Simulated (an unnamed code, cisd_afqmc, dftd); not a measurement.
Reaction: HSeF (selenohypofluorous acid, SMILES F[SeH]) → HSe (SMILES [SeH], doublet) + F (doublet) (the F-Se bond breaks)
Each species at its own B3LYP-D3(BJ)/def2-TZVP minimum (unnamed code).

Property: bond dissociation energy (0 K, harmonic B3LYP-D3(BJ) zero-point energies), in kcal/mol. Radicals and triplets start from unrestricted determinants; spin-orbit coupling is neglected. Correlated methods leave the cores frozen (noble-gas shells, and filled d and f shells in the p block). No relativity. AFQMC is phaseless with a CISD trial state; ± is one standard error, without the phaseless bias. Outlying blocks are dropped, and bars are widened where a walk drifts. Over all cases where full CI ran beside it in this data, AFQMC minus full CI had a median of +0.1 mEh and passed +0.4 mEh in a tenth of the cases. CBS(X,Y): correlation extrapolated as X^-3, Hartree-Fock from the larger set (Q,5: extrapolated as (X+1)exp(-9√X)). A bracket is a step between two methods taken in the basis named. Double hybrids freeze cores in their MP2 part.

```tsv
level	program	bond dissociation energy (kcal/mol)
HF/cc-pVDZ	unnamed code	23.5
HF/cc-pVTZ	unnamed code	(withheld)
HF/cc-pVQZ	unnamed code	32.0
PBE-D3(BJ)/def2-TZVPD	unnamed code + dftd3	86.8
PBE/def2-TZVPD	unnamed code	86.4
B3LYP-D4/def2-TZVPD	unnamed code + dftd4	78.5
CAM-B3LYP-D4/def2-TZVPD	unnamed code + dftd4	79.1
wB97M-V/def2-TZVPD	unnamed code	78.9
B2PLYP-D3(BJ)/def2-TZVPD	unnamed code + dftd3	78.3
CCSD/cc-pVTZ	unnamed code	69.5
CCSD/cc-pVQZ	unnamed code	73.7
CCSDT(Q)/cc-pVTZ	unnamed code	(withheld)
CCSDT(Q)/cc-pVQZ	unnamed code	(withheld)
CCSDTQ/cc-pVDZ	unnamed code	(withheld)
AFQMC/CISD/cc-pVDZ	cisd_afqmc	61.8 ± 0.3
CCSD(T)/CBS(cc-pVQZ,cc-pV5Z) + [AFQMC/CISD - CCSD(T)]/cc-pVDZ	unnamed code + cisd_afqmc	81.5 ± 0.3
CCSD(T)/CBS(cc-pVQZ,cc-pV5Z) + [CCSDT(Q) - CCSD(T)]/cc-pVQZ + [CCSDTQ - CCSDT(Q)]/cc-pVDZ	unnamed code	(withheld)
```

**Question.** Complete the blanks.

**Answer.** 
- HF/cc-pVTZ, bond dissociation energy (kcal/mol): 30.2
- CCSDT(Q)/cc-pVTZ, bond dissociation energy (kcal/mol): 73.3
- CCSDT(Q)/cc-pVQZ, bond dissociation energy (kcal/mol): 77.9
- CCSDTQ/cc-pVDZ, bond dissociation energy (kcal/mol): 61.3
- CCSD(T)/CBS(cc-pVQZ,cc-pV5Z) + [CCSDT(Q) - CCSD(T)]/cc-pVQZ + [CCSDTQ - CCSDT(Q)]/cc-pVDZ, bond dissociation energy (kcal/mol): 80.6
